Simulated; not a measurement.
The numbers below are computed, except where a source is named.
Initial-state core-level shifts of the hassium ion Hs+ when its valence configuration changes from [Rn] 5f14 6d5 7s2. Code: a radial shooting solver on a logarithmic mesh with Libxc functionals. Model: scalar-relativistic Kohn-Sham, PBE, spin-polarised, spherical densities, finite nucleus; open shells are filled with parallel spins first (spin-orbit coupling, left out, can overturn this in heavy ions); Fermi nuclear charge, rms radius 5.97 fm (estimated from 0.836 A^(1/3) + 0.57 fm). Shifts are changes of the shell-averaged eigenvalues in eV (positive: less bound); the change of the density at the nucleus, which sets a Mossbauer isomer shift, is in e/bohr^3, on a base of 2.821e+07.

[
 {"valence": "5f13 6d6 7s2", "2s": "-8.220", "4s": "-8.672", "4p": "-8.612", "6p": "-3.010", "density at nucleus": "+609"},
 {"valence": "5f14 6d5 7s1 7p1", "2s": "-1.848", "4s": "-1.857", "4p": "-1.856", "6p": "-1.778", "density at nucleus": "-1003"},
 {"valence": "5f14 6d7", "2s": "+3.315", "4s": "+3.251", "4p": "+3.251", "6p": "+2.876", "density at nucleus": "-2295"},
 {"valence": "5f12 6d6 7s2 7p1", "2s": "-20.720", "4s": "-21.593", "4p": "-21.462", "6p": "-9.628", "density at nucleus": "+1485"},
 {"valence": "5f13 6d5 7s2 7p1", "2s": "-12.219", "4s": "-12.631", "4p": "-12.570", "6p": "-6.608", "density at nucleus": "+856"},
 {"valence": "5f14 6d4 7s2 7p1", "2s": "-4.140", "4s": "-4.095", "4p": "-4.094", "6p": "-3.791", "density at nucleus": "+251"},
 {"valence": "5f14 6d6 7s1", "2s": "+1.795", "4s": "+1.760", "4p": "+1.760", "6p": "+1.567", "density at nucleus": "-1138"},
 {"valence": "5f14 6d3 7s2 7p2", "2s": "-8.306", "4s": "-8.203", "4p": "-8.199", "6p": "-7.514", "density at nucleus": "+505"},
 {"valence": "5f13.5 6d5 7s1 7p1.5", "2s": "-7.844", "4s": "-8.060", "4p": "-8.030", "6p": "-5.010", "density at nucleus": "-666"}
]

Cost: 10 timed runs behind this took 0.34 to 0.38 s of wall time each (median 0.35 s), on one thread (processor not recorded).
